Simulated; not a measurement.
By single points with PBE-D3(BJ)/def2-SVP it is the lowest of the spin states computed. This state lies 0.17 eV below the broken-symmetry singlet at the restricted geometry.

Species: neutral vacancy in C34H36, multiplicity 3 (charge 0, multiplicity 3).

All values below come from PBE-D3(BJ)/def2-SVP. No frequencies were computed at this level.

Input:
```yaml
crystal:
  periodic: [false, false, false]
  atoms:
    - { symbol: C, position_ang: [-1.109761, -1.109425, 1.129502] }
    - { symbol: C, position_ang: [-0.611992, 0.613137, -0.918553] }
    - { symbol: C, position_ang: [0.61255, -0.612065, -0.918995] }
    - { symbol: C, position_ang: [1.108939, 1.108217, 1.130793] }
    - { symbol: C, position_ang: [-1.825215, -1.824364, 0.016808] }
    - { symbol: C, position_ang: [-1.697758, -0.064633, -1.780835] }
    - { symbol: C, position_ang: [-1.812508, -0.027426, 1.866125] }
    - { symbol: C, position_ang: [-1.517983, 1.518662, 0.007642] }
    - { symbol: C, position_ang: [-0.065686, -1.697434, -1.781348] }
    - { symbol: C, position_ang: [-0.027842, -1.812868, 1.865597] }
    - { symbol: C, position_ang: [0.066789, 1.699101, -1.779763] }
    - { symbol: C, position_ang: [0.026828, 1.810976, 1.86726] }
    - { symbol: C, position_ang: [1.517889, -1.51865, 0.006683] }
    - { symbol: C, position_ang: [1.698755, 0.066276, -1.780259] }
    - { symbol: C, position_ang: [1.81139, 0.025569, 1.866764] }
    - { symbol: C, position_ang: [1.825087, 1.824277, 0.019241] }
    - { symbol: C, position_ang: [-2.635168, -0.895074, -0.893563] }
    - { symbol: C, position_ang: [-2.567407, 0.821623, 0.860655] }
    - { symbol: C, position_ang: [-0.896477, -2.634491, -0.894014] }
    - { symbol: C, position_ang: [-0.902711, -0.901715, -2.758841] }
    - { symbol: C, position_ang: [-0.870545, 0.86897, 2.702496] }
    - { symbol: C, position_ang: [-0.821001, 2.56717, 0.861803] }
    - { symbol: C, position_ang: [0.820585, -2.567913, 0.859684] }
    - { symbol: C, position_ang: [0.869189, -0.871566, 2.702023] }
    - { symbol: C, position_ang: [0.904217, 0.904405, -2.757753] }
    - { symbol: C, position_ang: [0.896975, 2.635464, -0.891169] }
    - { symbol: C, position_ang: [2.566884, -0.822393, 0.860847] }
    - { symbol: C, position_ang: [2.635561, 0.895988, -0.891692] }
    - { symbol: C, position_ang: [-3.497525, 0.005227, -0.024078] }
    - { symbol: C, position_ang: [0.003639, -3.497537, -0.025042] }
    - { symbol: C, position_ang: [0.000926, 0.001702, -3.616298] }
    - { symbol: C, position_ang: [-0.000872, -0.001735, 3.597066] }
    - { symbol: C, position_ang: [-0.003545, 3.497582, -0.02166] }
    - { symbol: C, position_ang: [3.497453, -0.005169, -0.022642] }
    - { symbol: H, position_ang: [-2.538617, -2.53748, 0.474811] }
    - { symbol: H, position_ang: [-2.297756, 0.68385, -2.308799] }
    - { symbol: H, position_ang: [-2.532029, -0.473608, 2.581764] }
    - { symbol: H, position_ang: [-2.086478, 2.088027, -0.73984] }
    - { symbol: H, position_ang: [0.682481, -2.297581, -2.309609] }
    - { symbol: H, position_ang: [-0.474058, -2.532389, 2.58123] }
    - { symbol: H, position_ang: [-0.681041, 2.29983, -2.307815] }
    - { symbol: H, position_ang: [0.472934, 2.529764, 2.583644] }
    - { symbol: H, position_ang: [2.086735, -2.087206, -0.741185] }
    - { symbol: H, position_ang: [2.298967, -0.681742, -2.308631] }
    - { symbol: H, position_ang: [2.530573, 0.471111, 2.583111] }
    - { symbol: H, position_ang: [2.53814, 2.536935, 0.478433] }
    - { symbol: H, position_ang: [-3.273744, -1.508373, -1.541688] }
    - { symbol: H, position_ang: [-3.153528, 1.585712, 1.38623] }
    - { symbol: H, position_ang: [-1.510135, -3.272682, -1.542169] }
    - { symbol: H, position_ang: [-1.528851, -1.527456, -3.401915] }
    - { symbol: H, position_ang: [-1.509803, 1.5081, 3.325915] }
    - { symbol: H, position_ang: [-1.585196, 3.15321, 1.387271] }
    - { symbol: H, position_ang: [1.584634, -3.154447, 1.3848] }
    - { symbol: H, position_ang: [1.508188, -1.511307, 3.325082] }
    - { symbol: H, position_ang: [1.53064, 1.530739, -3.399987] }
    - { symbol: H, position_ang: [1.511, 3.274221, -1.538421] }
    - { symbol: H, position_ang: [3.152674, -1.587081, 1.385874] }
    - { symbol: H, position_ang: [3.274484, 1.50985, -1.538942] }
    - { symbol: H, position_ang: [-4.103108, 0.672979, -0.642514] }
    - { symbol: H, position_ang: [-4.175771, -0.596639, 0.585875] }
    - { symbol: H, position_ang: [0.670947, -4.103258, -0.643826] }
    - { symbol: H, position_ang: [-0.598386, -4.175676, 0.584869] }
    - { symbol: H, position_ang: [0.624924, -0.622167, -4.261496] }
    - { symbol: H, position_ang: [-0.622806, 0.626206, -4.261138] }
    - { symbol: H, position_ang: [0.62461, 0.623282, 4.239758] }
    - { symbol: H, position_ang: [-0.626579, -0.627344, 4.238964] }
    - { symbol: H, position_ang: [0.598182, 4.175126, 0.589204] }
    - { symbol: H, position_ang: [-0.670535, 4.103921, -0.640169] }
    - { symbol: H, position_ang: [4.175342, 0.596141, 0.588252] }
    - { symbol: H, position_ang: [4.103406, -0.672258, -0.641424] }
basis:
  gaussian: { orbitals: def2-svp }
hamiltonian:
  xc: pbe
  dispersion: d3bj
relax:
  max_steps: 150
  f_tol: 0.02
scf:
  lower_state_search: light
magnetization:
  spin_polarized: true
  initial_magnetization: 2
```

Output:

```
[...]
reference -35771.64191593 eV, -1314.5835935207 hartree; 121, 119 occupied and 535, 537 virtual orbitals, 7460 factors
relax step   2: F+E_penalty+E_count = -35775.46778458 eV  Δ(F+E_penalty+E_count) = -4.303e-1 eV  max|allowed force component| = 4.905e-1 eV/Å  Δτ_max = 0.0913 Å  (39 SCF iters, accepted)
these checks for a lower state are left out or cut short: starts, cluster_reference, orbital_swaps, neighbouring_geometries, increment
7460 factors; their error is unknown
mean field -35771.72664620 eV, -1314.5867073005 hartree, gradient 1.4e-5 eV, S^2 2.007369; 0 other end points of the search recorded, 0 dependent functions left out
reference -35771.72670864 eV, -1314.5867095952 hartree; 121, 119 occupied and 535, 537 virtual orbitals, 7460 factors
relax step   3: F+E_penalty+E_count = -35775.50369193 eV  Δ(F+E_penalty+E_count) = -3.591e-2 eV  max|allowed force component| = 3.750e-1 eV/Å  Δτ_max = 0.2000 Å  (44 SCF iters, accepted)
these checks for a lower state are left out or cut short: starts, cluster_reference, orbital_swaps, neighbouring_geometries, increment
7460 factors; their error is unknown
mean field -35771.78771723 eV, -1314.5889516196 hartree, gradient 6.2e-5 eV, S^2 2.007279; 0 other end points of the search recorded, 0 dependent functions left out
reference -35771.78777946 eV, -1314.5889539067 hartree; 121, 119 occupied and 535, 537 virtual orbitals, 7460 factors
relax step   4: F+E_penalty+E_count = -35775.57745166 eV  Δ(F+E_penalty+E_count) = -7.376e-2 eV  max|allowed force component| = 1.877e-1 eV/Å  Δτ_max = 0.0832 Å  (41 SCF iters, accepted)
these checks for a lower state are left out or cut short: starts, cluster_reference, orbital_swaps, neighbouring_geometries, increment
7460 factors; their error is unknown
mean field -35771.79455737 eV, -1314.5892029900 hartree, gradient 7.0e-5 eV, S^2 2.007258; 0 other end points of the search recorded, 0 dependent functions left out
reference -35771.79461965 eV, -1314.5892052788 hartree; 121, 119 occupied and 535, 537 virtual orbitals, 7460 factors
relax step   5: F+E_penalty+E_count = -35775.58945445 eV  Δ(F+E_penalty+E_count) = -1.200e-2 eV  max|allowed force component| = 1.540e-1 eV/Å  Δτ_max = 0.0198 Å  (41 SCF iters, accepted)
these checks for a lower state are left out or cut short: starts, cluster_reference, orbital_swaps, neighbouring_geometries, increment
7460 factors; their error is unknown
mean field evaluation 64: about -35771.7733 eV, gradient 4.2e-5 eV
mean field -35771.77329977 eV, -1314.5884217878 hartree, gradient 1.5e-5 eV, S^2 2.007253; 0 other end points of the search recorded, 0 dependent functions left out
reference -35771.77336278 eV, -1314.5884241035 hartree; 121, 119 occupied and 535, 537 virtual orbitals, 7460 factors
relax step   6: F+E_penalty+E_count = -35775.59570078 eV  Δ(F+E_penalty+E_count) = -6.246e-3 eV  max|allowed force component| = 3.841e-1 eV/Å  Δτ_max = 0.1993 Å  (50 SCF iters, accepted)
these checks for a lower state are left out or cut short: starts, cluster_reference, orbital_swaps, neighbouring_geometries, increment
7460 factors; their error is unknown
mean field -35771.80142228 eV, -1314.5894552711 hartree, gradient 9.2e-6 eV, S^2 2.007228; 0 other end points of the search recorded, 0 dependent functions left out
reference -35771.80148478 eV, -1314.5894575678 hartree; 121, 119 occupied and 535, 537 virtual orbitals, 7460 factors
relax step   7: F+E_penalty+E_count = -35775.61964729 eV  Δ(F+E_penalty+E_count) = -2.395e-2 eV  max|allowed force component| = 1.224e-1 eV/Å  Δτ_max = 0.1186 Å  (45 SCF iters, accepted)
these checks for a lower state are left out or cut short: starts, cluster_reference, orbital_swaps, neighbouring_geometries, increment
7460 factors; their error is unknown
mean field -35771.80354856 eV, -1314.5895334103 hartree, gradient 5.6e-5 eV, S^2 2.007234; 0 other end points of the search recorded, 0 dependent functions left out
reference -35771.80361123 eV, -1314.5895357132 hartree; 121, 119 occupied and 535, 537 virtual orbitals, 7460 factors
relax step   8: F+E_penalty+E_count = -35775.62527211 eV  Δ(F+E_penalty+E_count) = -5.625e-3 eV  max|allowed force component| = 7.958e-2 eV/Å  Δτ_max = 0.0391 Å  (44 SCF iters, accepted)
these checks for a lower state are left out or cut short: starts, cluster_reference, orbital_swaps, neighbouring_geometries, increment
7460 factors; their error is unknown
mean field -35771.80468118 eV, -1314.5895750334 hartree, gradient 4.8e-5 eV, S^2 2.007239; 0 other end points of the search recorded, 0 dependent functions left out
reference -35771.80474392 eV, -1314.5895773389 hartree; 121, 119 occupied and 535, 537 virtual orbitals, 7460 factors
relax step   9: F+E_penalty+E_count = -35775.62627992 eV  Δ(F+E_penalty+E_count) = -1.008e-3 eV  max|allowed force component| = 5.400e-2 eV/Å  Δτ_max = 0.0166 Å  (44 SCF iters, accepted)
these checks for a lower state are left out or cut short: starts, cluster_reference, orbital_swaps, neighbouring_geometries, increment
7460 factors; their error is unknown
mean field -35771.80554847 eV, -1314.5896069056 hartree, gradient 2.2e-5 eV, S^2 2.007244; 0 other end points of the search recorded, 0 dependent functions left out
reference -35771.80561121 eV, -1314.5896092112 hartree; 121, 119 occupied and 535, 537 virtual orbitals, 7460 factors
relax step  10: F+E_penalty+E_count = -35775.62689039 eV  Δ(F+E_penalty+E_count) = -6.105e-4 eV  max|allowed force component| = 2.370e-2 eV/Å  Δτ_max = 0.0047 Å  (37 SCF iters, accepted)
these checks for a lower state are left out or cut short: starts, cluster_reference, orbital_swaps, neighbouring_geometries, increment
7460 factors; their error is unknown
mean field evaluation 96: about -35772.2411 eV, gradient 7.8e-1 eV
mean field -35771.80602865 eV, -1314.5896245519 hartree, gradient 1.4e-5 eV, S^2 2.007244; 0 other end points of the search recorded, 0 dependent functions left out
reference -35771.80609140 eV, -1314.5896268578 hartree; 121, 119 occupied and 535, 537 virtual orbitals, 7460 factors
relax step  11: F+E_penalty+E_count = -35775.62695284 eV  Δ(F+E_penalty+E_count) = -6.245e-5 eV  max|allowed force component| = 9.898e-3 eV/Å  Δτ_max = 0.0016 Å  (37 SCF iters, accepted)
7460 factors; their error is unknown
mean field evaluation 128: about -35771.8060 eV, gradient 3.0e-5 eV
mean field -35771.80602865 eV, -1314.5896245519 hartree, gradient 1.4e-5 eV, S^2 2.007244; 5 other end points of the search recorded, 0 dependent functions left out
reference -35771.80609140 eV, -1314.5896268578 hartree; 121, 119 occupied and 535, 537 virtual orbitals, 7460 factors
Total energy: -35775.62701558 eV, -1314.7300432316 hartree
Atom 0 at    -1.136652    -1.136420     1.145799 Å, force     0.000020     0.000025    -0.003751 eV/Å
Atom 1 at    -0.817799     0.818880    -0.991404 Å, force    -0.004882     0.004861     0.009092 eV/Å
Atom 2 at     0.818251    -0.817919    -0.991822 Å, force     0.004912    -0.004905     0.009179 eV/Å
Atom 3 at     1.136132     1.135323     1.147408 Å, force    -0.000000    -0.000006    -0.003780 eV/Å
Atom 4 at    -1.841959    -1.841115     0.005651 Å, force     0.002067     0.002029     0.005096 eV/Å
Atom 5 at    -1.754472    -0.051923    -1.808059 Å, force    -0.004003     0.008034    -0.001776 eV/Å
Atom 6 at    -1.829861    -0.013393     1.860642 Å, force     0.005097     0.006570     0.001346 eV/Å
Atom 7 at    -1.644695     1.645440     0.018423 Å, force     0.004056    -0.004063     0.000655 eV/Å
Atom 8 at    -0.053186    -1.753987    -1.808491 Å, force     0.008022    -0.004056    -0.001749 eV/Å
Atom 9 at    -0.013762    -1.830325     1.860180 Å, force     0.006579     0.005101     0.001345 eV/Å
Atom 10 at     0.054011     1.755732    -1.806778 Å, force    -0.008036     0.004014    -0.001787 eV/Å
Atom 11 at     0.012918     1.828541     1.861946 Å, force    -0.006572    -0.005086     0.001330 eV/Å
Atom 12 at     1.644688    -1.645450     0.017587 Å, force    -0.004032     0.004061     0.000666 eV/Å
Atom 13 at     1.755296     0.053668    -1.807211 Å, force     0.004064    -0.008045    -0.001741 eV/Å
Atom 14 at     1.829017     0.011610     1.861485 Å, force    -0.005098    -0.006574     0.001321 eV/Å
Atom 15 at     1.841957     1.841115     0.008258 Å, force    -0.002043    -0.002077     0.005125 eV/Å
Atom 16 at    -2.672122    -0.895893    -0.890583 Å, force    -0.004167     0.002010     0.001442 eV/Å
Atom 17 at    -2.631445     0.846688     0.875191 Å, force     0.007200     0.004186    -0.001408 eV/Å
Atom 18 at    -0.897344    -2.671483    -0.891032 Å, force     0.002008    -0.004154     0.001453 eV/Å
Atom 19 at    -0.901556    -0.900446    -2.752210 Å, force     0.007219     0.007263    -0.009204 eV/Å
Atom 20 at    -0.876182     0.874669     2.710223 Å, force    -0.003669     0.003665    -0.009880 eV/Å
Atom 21 at    -0.846099     2.631216     0.876455 Å, force    -0.004193    -0.007189    -0.001409 eV/Å
Atom 22 at     0.845703    -2.632053     0.874308 Å, force     0.004196     0.007225    -0.001402 eV/Å
Atom 23 at     0.874953    -0.877268     2.709777 Å, force     0.003666    -0.003677    -0.009898 eV/Å
Atom 24 at     0.902812     0.903096    -2.750933 Å, force    -0.007278    -0.007216    -0.009227 eV/Å
Atom 25 at     0.897751     2.672345    -0.888055 Å, force    -0.002013     0.004174     0.001439 eV/Å
Atom 26 at     2.631049    -0.847524     0.875572 Å, force    -0.007227    -0.004200    -0.001425 eV/Å
Atom 27 at     2.672528     0.896756    -0.888505 Å, force     0.004166    -0.002033     0.001459 eV/Å
Atom 28 at    -3.543675     0.003073    -0.015064 Å, force     0.001562    -0.000800    -0.002136 eV/Å
Atom 29 at     0.001445    -3.543670    -0.015964 Å, force    -0.000812     0.001560    -0.002146 eV/Å
Atom 30 at     0.000827     0.001742    -3.621556 Å, force    -0.000011     0.000021     0.009869 eV/Å
Atom 31 at    -0.000818    -0.001729     3.604132 Å, force    -0.000008     0.000005    -0.002060 eV/Å
Atom 32 at    -0.001435     3.543690    -0.012556 Å, force     0.000801    -0.001558    -0.002133 eV/Å
Atom 33 at     3.543684    -0.003054    -0.013457 Å, force    -0.001572     0.000817    -0.002155 eV/Å
Atom 34 at    -2.571577    -2.570513     0.455092 Å, force    -0.000789    -0.000788     0.000117 eV/Å
Atom 35 at    -2.408877     0.623945    -2.412729 Å, force     0.002636    -0.002825     0.003069 eV/Å
Atom 36 at    -2.561628    -0.458459     2.592228 Å, force    -0.000296     0.001250     0.001694 eV/Å
Atom 37 at    -2.268676     2.270194    -0.671010 Å, force     0.002172    -0.002170     0.000969 eV/Å
Atom 38 at     0.622231    -2.408550    -2.413494 Å, force    -0.002827     0.002645     0.003081 eV/Å
Atom 39 at    -0.458977    -2.562074     2.591694 Å, force     0.001253    -0.000295     0.001693 eV/Å
Atom 40 at    -0.621130     2.410874    -2.411463 Å, force     0.002823    -0.002641     0.003073 eV/Å
Atom 41 at     0.457802     2.559586     2.594364 Å, force    -0.001256     0.000299     0.001693 eV/Å
Atom 42 at     2.268983    -2.269543    -0.672161 Å, force    -0.002177     0.002183     0.000973 eV/Å
Atom 43 at     2.409978    -0.621620    -2.412230 Å, force    -0.002644     0.002827     0.003083 eV/Å
Atom 44 at     2.560450     0.455974     2.593832 Å, force     0.000296    -0.001259     0.001693 eV/Å
Atom 45 at     2.571371     2.570080     0.458734 Å, force     0.000786     0.000786     0.000115 eV/Å
Atom 46 at    -3.313928    -1.526109    -1.544340 Å, force    -0.001353    -0.001044    -0.000632 eV/Å
Atom 47 at    -3.242314     1.572914     1.454781 Å, force    -0.000494     0.000988     0.000617 eV/Å
Atom 48 at    -1.528020    -3.312836    -1.544792 Å, force    -0.001044    -0.001351    -0.000635 eV/Å
Atom 49 at    -1.541598    -1.540033    -3.397616 Å, force    -0.000782    -0.000771    -0.002148 eV/Å
Atom 50 at    -1.523522     1.521859     3.341969 Å, force    -0.000877     0.000875    -0.000389 eV/Å
Atom 51 at    -1.572456     3.242007     1.455963 Å, force    -0.000985     0.000494     0.000617 eV/Å
Atom 52 at     1.571798    -3.243398     1.453560 Å, force     0.000993    -0.000497     0.000617 eV/Å
Atom 53 at     1.522003    -1.525062     3.341200 Å, force     0.000876    -0.000879    -0.000391 eV/Å
Atom 54 at     1.543147     1.543302    -3.395433 Å, force     0.000773     0.000782    -0.002147 eV/Å
Atom 55 at     1.528724     3.314325    -1.540911 Å, force     0.001046     0.001352    -0.000631 eV/Å
Atom 56 at     3.241653    -1.574308     1.454742 Å, force     0.000494    -0.000992     0.000618 eV/Å
Atom 57 at     3.314633     1.527600    -1.541364 Å, force     0.001352     0.001044    -0.000633 eV/Å
Atom 58 at    -4.177423     0.664200    -0.644893 Å, force    -0.001261     0.000490    -0.000612 eV/Å
Atom 59 at    -4.229231    -0.614036     0.605443 Å, force    -0.001440    -0.000917     0.000278 eV/Å
Atom 60 at     0.662122    -4.177560    -0.646122 Å, force     0.000489    -0.001263    -0.000614 eV/Å
Atom 61 at    -0.615819    -4.229103     0.604526 Å, force    -0.000918    -0.001439     0.000278 eV/Å
Atom 62 at     0.631551    -0.628803    -4.284250 Å, force     0.000687    -0.000684    -0.000362 eV/Å
Atom 63 at    -0.629595     0.632920    -4.283935 Å, force    -0.000681     0.000685    -0.000365 eV/Å
Atom 64 at     0.631684     0.630314     4.264683 Å, force     0.000918     0.000917     0.002099 eV/Å
Atom 65 at    -0.633620    -0.634409     4.263788 Å, force    -0.000920    -0.000919     0.002099 eV/Å
Atom 66 at     0.615549     4.228521     0.608874 Å, force     0.000917     0.001440     0.000279 eV/Å
Atom 67 at    -0.661825     4.178188    -0.642403 Å, force    -0.000491     0.001263    -0.000612 eV/Å
Atom 68 at     4.228962     0.613455     0.607954 Å, force     0.001440     0.000918     0.000280 eV/Å
Atom 69 at     4.177715    -0.663575    -0.643635 Å, force     0.001263    -0.000489    -0.000614 eV/Å
Dipole moment:     0.000037     0.000079    -0.163467 e Å
```

Cost: very roughly 50 core-minutes.
